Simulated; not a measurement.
Species: Pa II. Configuration: [Rn] 5f2 7s2 (the NIST ground configuration). All-electron calculation, Dirac Kohn-Sham, exchange-only PBE, spin-unpolarised, spherical densities, point nucleus; open shells are shared between the two j in proportion to 2j + 1. Program: a radial shooting solver on a logarithmic mesh with Libxc functionals.

Unscreened Slater integrals over Kohn-Sham orbitals (cm^-1). Large and small components are both included.

integral          value
F0(5f7/2,5f7/2)  126430
F2(5f7/2,5f7/2)   60904
F4(5f7/2,5f7/2)   39026
F6(5f7/2,5f7/2)   28377
F0(5f7/2,5f5/2)  128360
F2(5f7/2,5f5/2)   61935
F4(5f7/2,5f5/2)   39720
G2(5f7/2,5f5/2)   61877
G4(5f7/2,5f5/2)   39691
G6(5f7/2,5f5/2)   28874
F0(5f7/2,7s1/2)   63889
G3(5f7/2,7s1/2)  5792.3
F0(5f7/2,6p3/2)  110550
F2(5f7/2,6p3/2)   51371
G2(5f7/2,6p3/2)   38185
G4(5f7/2,6p3/2)   27400
F0(5f5/2,5f5/2)  130360
F2(5f5/2,5f5/2)   63053
F4(5f5/2,5f5/2)   40481
F0(5f5/2,7s1/2)   64134
G3(5f5/2,7s1/2)  5406.8
F0(5f5/2,6p3/2)  111740
F2(5f5/2,6p3/2)   51395
G2(5f5/2,6p3/2)   37397
G4(5f5/2,6p3/2)   26968
F0(7s1/2,7s1/2)   51547
F0(7s1/2,6p3/2)   62560
G1(7s1/2,6p3/2)  7476.0
F0(6p3/2,6p3/2)  102650
F2(6p3/2,6p3/2)   56070

The calculation behind this took 0.28 s of wall time on one thread (processor not recorded).
